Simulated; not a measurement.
Trial structure: H10Si5 (intended: SMILES [SiH2]1[SiH2][SiH2][SiH2][SiH2]1), force-field geometry of the drawing.

```xyz
15

Si     0.6851     1.1450     1.3172
Si     1.8306    -0.3857     0.1679
Si     0.3053    -1.6275    -0.8957
Si    -1.6495    -0.5585    -0.7047
Si    -1.1754     1.4549     0.1314
H      0.3282     0.5908     2.6312
H      1.4479     2.3934     1.4609
H      2.6555    -1.2093     1.0638
H      2.6692     0.2943    -0.8298
H      0.2048    -2.9521    -0.2661
H      0.6756    -1.7581    -2.3124
H     -2.4979    -1.2861     0.2502
H     -2.3196    -0.4416    -2.0080
H     -0.8883     2.3786    -0.9757
H     -2.2715     1.9619     0.9697
```
Charge 0, spin multiplicity 1.

Problem. Does this structure survive relaxation with PBE0/def2-TZVP, restricted as run, and what comes out?

Solution. After 11 energy evaluations the energy has fallen by 12.0 kcal/mol and the intended bonds are there. The end point (C2): very flat minimum (lowest mode 8 cm⁻¹; its symmetry is not resolved).

Final geometry:
```xyz
15

Si     0.6676     1.1392     1.4455
Si     1.9226    -0.3538     0.1416
Si     0.3203    -1.7055    -0.9361
Si    -1.7412    -0.5892    -0.6827
Si    -1.1767     1.5631     0.0626
H      0.1964     0.4436     2.6775
H      1.4223     2.3584     1.8460
H      2.9061    -1.1467     0.9298
H      2.6655     0.4250    -0.8899
H      0.2571    -3.0558    -0.3105
H      0.6639    -1.8744    -2.3755
H     -2.5294    -1.2719     0.3827
H     -2.5481    -0.5863    -1.9341
H     -0.7279     2.3851    -1.0978
H     -2.2983     2.2692     0.7408
```

Bonds are judged by distance (1.2 times the sum of covalent radii, 1.32 for bridging hydrogen, 1.5 where pieces are held stiffly; atoms across a flat four-ring of two O, N, S or halogen bridges, and doubly bridged s-block atoms, are not joined).
